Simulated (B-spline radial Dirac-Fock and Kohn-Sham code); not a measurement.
## Es³⁺: photoemission with 600 eV photons

System: Es³⁺, [Rn] 5f9 7p1 (an excited configuration).

Calculated with an atomic code on a B-spline grid, using independent-particle photoionisation in a Dirac-Hartree-Slater potential with a Latter tail, all multipoles, thresholds from Dirac-Fock ΔSCF. The asymmetry parameter β is from the dipole term alone. Kinetic energies are from the vacuum level. Open shells are spread statistically over j, without multiplet splitting.

The last column is dσ/dΩ = σ/(4π) · [1 − (β/2) P₂(cos θ)] at θ = 0° from the beam of unpolarised light.

```tsv
subshell	electrons	binding (eV)	kinetic (eV)	σ (kb)	β	dσ/dΩ (kb/sr)
4f7/2	8	595.8	4.16	89.8	-0.45	8.76
5s	2	487.0	113.0	33.3	0.46	2.04
5p1/2	2	405.2	194.8	26.9	0.06	2.08
5p3/2	4	315.9	284.1	129	0.10	9.77
5d3/2	4	193.7	406.3	92.0	-0.33	8.54
5d5/2	6	180.2	419.8	160	0.25	11.1
5f5/2	3.86	48.53	551.5	129	0.48	7.77
5f7/2	5.14	46.51	553.5	?	?	?
6s	2	104.3	495.7	9.76	0.99	0.394
6p1/2	2	76.67	523.3	5.96	0.13	0.444
6p3/2	4	60.15	539.8	25.6	0.53	1.50
7p1/2	0.33	23.18	576.8	0.156	0.19	0.0113
7p3/2	0.67	20.97	579.0	0.705	0.58	0.0397
```

Question: What are σ and β for 5f7/2?

Answer: σ = 171 kb, the largest of all subshells and 20 % of the total, and β = 0.55, which gives dσ/dΩ = 9.84 kb/sr.
